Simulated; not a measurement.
Values are calculated unless marked as measured or tabulated.
Initial-state core-level shifts of the neptunium ion Np+ when its valence configuration changes from [Rn] 5f4 6d1 7s1. Level of theory: Dirac Kohn-Sham, BLYP, spin-unpolarised, spherical densities, finite nucleus; open shells are shared between the two j in proportion to 2j + 1; Fermi nuclear charge, rms radius 5.7436 fm (a radial shooting solver on a logarithmic mesh with Libxc functionals). Shifts are changes of the shell-averaged eigenvalues in eV (positive: less bound); the change of the density at the nucleus, which sets a Mossbauer isomer shift, is in e/bohr^3, on a base of 6.757e+06.

valence                   3p       4d       4f       5p  density at nucleus
5f2 6d3 7s1          -10.681  -10.506  -10.589   -9.988              +260.3
5f4 6d1.5 7s0.5       +0.582   +0.581   +0.580   +0.585              -103.7
5f5 7s1               +4.397   +4.362   +4.390   +4.242              -102.9
5f3.5 6d1.5 7s1       -2.470   -2.440   -2.458   -2.347               +59.3
5f4 6d2               +1.123   +1.122   +1.120   +1.130              -200.7
5f3.5 6d1 7s1 7p0.5   -3.807   -3.775   -3.792   -3.682               +78.8
5f4 6d0.5 7s1 7p0.5   -1.289   -1.289   -1.287   -1.291               +17.9
5f5 6d1               +5.275   +5.242   +5.268   +5.138              -283.1
5f2 6d1 7s1 7p2      -16.650  -16.446  -16.526  -15.870              +364.7

Run times: 10 timed runs behind this needed 0.2 to 0.23 s of wall time each (median 0.21 s), on one thread (processor not recorded).
